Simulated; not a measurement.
`CC[CH2][SbH2]`, relaxed with RKS PBE0-D4/def2-TZVP from a PBE-D4/def2-SVP geometry. The force threshold is 0.005 eV/Å; the program also tests the step.

The species carries charge 0 and has multiplicity 1. Sb: def2 effective core potential.

Start:

```xyz
13

C     1.714   -0.301   -0.621
C     0.273   -0.462   -0.123
C    -0.402    0.873    0.190
Sb   -2.487    0.755    0.915
H     2.348    0.209    0.134
H     2.180   -1.284   -0.840
H     1.756    0.304   -1.550
H    -0.325   -1.010   -0.883
H     0.261   -1.105    0.784
H    -0.434    1.530   -0.705
H     0.154    1.434    0.972
H    -2.112   -0.530    2.024
H    -2.926   -0.412   -0.296
```

| step | energy (eV) | largest force (eV/Å) | largest move (Å) |
| --- | --- | --- | --- |
| 1 | -9792.6742 | 0.583 | 0.000 |
| 2 | -9792.7156 | 0.484 | 0.088 |
| 3 | -9792.7318 | 0.098 | 0.047 |
| 4 | -9792.7332 | 0.018 | 0.012 |
| 5 | -9792.7333 | 0.011 | 0.001 |
| 6 | -9792.7333 | 0.003 | 0.006 |

End:

```xyz
13

C     1.699   -0.296   -0.615
C     0.269   -0.465   -0.122
C    -0.400    0.863    0.188
Sb   -2.443    0.739    0.900
H     2.316    0.210    0.134
H     2.163   -1.261   -0.833
H     1.731    0.304   -1.528
H    -0.318   -1.003   -0.872
H     0.260   -1.095    0.773
H    -0.428    1.505   -0.697
H     0.154    1.412    0.956
H    -2.096   -0.518    2.010
H    -2.907   -0.396   -0.294
```

Hardware: 4 threads of an Intel Xeon Platinum 8259CL on a shared host. Wall time 28 s, peak host memory 0.52 GiB.
